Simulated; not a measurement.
Values are calculated unless marked as measured or tabulated.
The protactinium ion Pa+ inside a hard spherical wall (all orbitals vanish at R), configuration held at [Rn] 5f2 7s2 and not refilled when levels cross. Code: a radial shooting solver on a logarithmic mesh with Libxc functionals. Model: scalar-relativistic Kohn-Sham, LDA (Slater exchange, VWN5 correlation), spin-polarised, spherical densities, point nucleus; open shells are filled with parallel spins first (spin-orbit coupling, left out, can overturn this in heavy ions). Eigenvalues in eV for spin up, with the zero of energy where the potential of the charges vanishes at infinity; a dash marks a level that is unbound or too diffuse for the functional's potential to be trusted. A positive occupied level is held by the wall or, in an anion where self-interaction has pushed it up, behind a barrier. The pressure on the wall is -dE/dV.

\begin{tabular}{lrrrrrrrrr}
R (bohr) & E (hartree) & kinetic (hartree) & e(6s) & e(6p) & e(5f) & e(7s) & e(6d, empty) & e(7p, empty) & pressure (GPa) \\ \hline
free & -27192.1105 & 31867.079 & -53.697 & -30.112 & -10.122 & -10.056 & -9.011 & -5.862 & 0 \\
15 & -27192.1105 & 31867.079 & -53.697 & -30.112 & -10.122 & -10.056 & -9.011 & -5.862 & < 0.0001 \\
12 & -27192.1105 & 31867.080 & -53.696 & -30.110 & -10.120 & -10.054 & -9.010 & -5.851 & 0.000525 \\
10 & -27192.1101 & 31867.085 & -53.674 & -30.089 & -10.099 & -10.036 & -8.992 & -5.775 & 0.0132 \\
7 & -27192.0888 & 31867.265 & -53.138 & -29.579 & -9.573 & -9.446 & -8.505 & -4.381 & 1.30 \\
6 & -27192.0361 & 31867.595 & -52.388 & -28.879 & -8.827 & -8.351 & -7.742 & -2.259 & 5.88 \\
4 & -27191.1603 & 31871.853 & -46.963 & -23.784 & -3.029 & 4.520 & -0.476 & 17.853 & 196 \\
2.5 & -27181.0333 & 31911.700 & -19.804 & 8.854 & 27.022 & 97.461 & 48.405 & 133.60 & 7950 \\
2 & -27160.9266 & 31982.101 & 21.762 & 62.780 & 63.786 & 231.15 & 122.00 & 286.72 & 41000 \\
\end{tabular}

Cost: 9 timed runs behind this needed 0.33 to 0.38 s of wall time each (median 0.36 s), on one thread (processor not recorded).
